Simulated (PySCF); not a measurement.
Al(H)2(Me)(AsH3) (CH₈AlAs), SMILES [AsH3].[CH3][AlH2] (of its parts, which are bonded in the computed structure), neutral, multiplicity 1.

The structure is a stationary point at ωB97X-D3(BJ)/def2-SVP. The structure was generated by enumeration; whether it is a known compound was not checked.

Level of theory: ωB97X-D3(BJ)/def2-SVP run with PySCF 2.14.0.

Frequencies are harmonic and unscaled.

```
mode  ν (cm⁻¹)  IR (km/mol)  moving atoms (share of kinetic energy)
----  --------  -----------  --------------------------------------
1           84          0.2        C 43 %, H 35 %, Al 12 %, As 10 %
2           90          0.1                                  H 94 %
3          115          0.0                                  H 98 %
4          206          1.4                                  H 98 %
5          214          4.2                Al 61 %, As 26 %, H 12 %
6          299         12.8                                  H 85 %
7          402         22.4                                  H 94 %
8          493          0.5                                  H 93 %
9          563         62.4                          H 85 %, C 13 %
10         631         52.7                 C 42 %, Al 31 %, H 27 %
11         721        545.4                  H 80 %, C 11 %, Al 9 %
12         747         80.4                          H 75 %, C 19 %
13         789        225.6                                  H 93 %
14         933         22.4                                  H 96 %
15        1037          8.8                                  H 99 %
16        1039         14.2                                  H 99 %
17        1231         25.1                          H 79 %, C 21 %
18        1442          0.5                                  H 95 %
19        1444          2.8                                  H 95 %
20        1885        305.0                                  H 95 %
21        1898        152.9                                  H 98 %
22        2333         54.6                                  H 99 %
23        2347         44.5                                  H 99 %
24        2350         45.1                                  H 99 %
25        3044          9.6                                  H 97 %
26        3134         11.2                           H 91 %, C 9 %
27        3142         14.2                           H 91 %, C 9 %
```
